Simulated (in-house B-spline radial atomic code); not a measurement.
The outermost shell (largest non-relativistic mean radius) with and without relativity; Dirac values are averaged over j. Computed with an all-electron radial atomic-structure program (B-spline basis): non-relativistic Hartree-Fock and Dirac-Hartree-Fock, averages of the configuration (point nuclei without relativity, finite nuclei with it).

For ions that NIST doesn't list, the configuration is carried over from the isoelectronic series.

```json
{"ion": "Mg3+", "configuration": "[He] 2s2 2p5", "outermost shell": "2s", "radius non-relativistic (bohr)": "0.66902", "radius Dirac (bohr)": "0.66741", "radius change (%)": "-0.24041", "level non-relativistic (eV)": "-149.658", "level Dirac (eV)": "-150.06", "spin-orbit splitting (eV)": "-"}
{"ion": "Ga3+", "configuration": "[Ar] 3d10", "outermost shell": "?", "radius non-relativistic (bohr)": "?", "radius Dirac (bohr)": "?", "radius change (%)": "?", "level non-relativistic (eV)": "?", "level Dirac (eV)": "?", "spin-orbit splitting (eV)": "?"}
{"ion": "Rb3+", "configuration": "[Ar] 3d10 4s2 4p4", "outermost shell": "?", "radius non-relativistic (bohr)": "?", "radius Dirac (bohr)": "?", "radius change (%)": "?", "level non-relativistic (eV)": "?", "level Dirac (eV)": "?", "spin-orbit splitting (eV)": "?"}
{"ion": "I3+", "configuration": "[Kr] 4d10 5s2 5p2", "outermost shell": "5p", "radius non-relativistic (bohr)": "2.1599", "radius Dirac (bohr)": "2.1349", "radius change (%)": "-1.1599", "level non-relativistic (eV)": "-38.745", "level Dirac (eV)": "-39.026", "spin-orbit splitting (eV)": "1.414"}
{"ion": "Lu3+", "configuration": "[Xe] 4f14", "outermost shell": "5p", "radius non-relativistic (bohr)": "1.433", "radius Dirac (bohr)": "1.3801", "radius change (%)": "-3.6901", "level non-relativistic (eV)": "-62.582", "level Dirac (eV)": "-65.179", "spin-orbit splitting (eV)": "7.4522"}
{"ion": "Po3+", "configuration": "[Xe] 4f14 5d10 6s2 6p1", "outermost shell": "6p", "radius non-relativistic (bohr)": "2.4712", "radius Dirac (bohr)": "2.3824", "radius change (%)": "-3.5938", "level non-relativistic (eV)": "-33.632", "level Dirac (eV)": "-34.542", "spin-orbit splitting (eV)": "3.5354"}
{"ion": "Db3+", "configuration": "[Rn] 5f14 6d2", "outermost shell": "6d", "radius non-relativistic (bohr)": "2.0028", "radius Dirac (bohr)": "2.0719", "radius change (%)": "3.4544", "level non-relativistic (eV)": "-33.825", "level Dirac (eV)": "-31.835", "spin-orbit splitting (eV)": "1.1928"}
{"ion": "Fl3+", "configuration": "[Rn] 5f14 6d10 7s1", "outermost shell": "7s", "radius non-relativistic (bohr)": "2.6534", "radius Dirac (bohr)": "2.0443", "radius change (%)": "-22.954", "level non-relativistic (eV)": "-32.616", "level Dirac (eV)": "-45.114", "spin-orbit splitting (eV)": "-"}
{"ion": "Ts3+", "configuration": "[Rn] 5f14 6d10 7s2 7p2", "outermost shell": "7p", "radius non-relativistic (bohr)": "2.617", "radius Dirac (bohr)": "2.4158", "radius change (%)": "-7.6884", "level non-relativistic (eV)": "-32.758", "level Dirac (eV)": "-35.476", "spin-orbit splitting (eV)": "11.444"}
```

(1) Fill in the row of Ga3+.

(2) Fill in the row of Rb3+.

Results:

(1) outermost shell: 3d; radius non-relativistic (bohr): 0.77384; radius Dirac (bohr): 0.77692; radius change (%): 0.39824; level non-relativistic (eV): -65.530; level Dirac (eV): -65.041; spin-orbit splitting (eV): 0.5344.

(2) outermost shell: 4p; radius non-relativistic (bohr): 1.5908; radius Dirac (bohr): 1.5824; radius change (%): -0.52878; level non-relativistic (eV): -52.944; level Dirac (eV): -53.098; spin-orbit splitting (eV): 1.099.

Timing: 18 timed runs behind this took 0.03 to 1.9 s of wall time each (median 0.67 s), on one thread (processor not recorded).
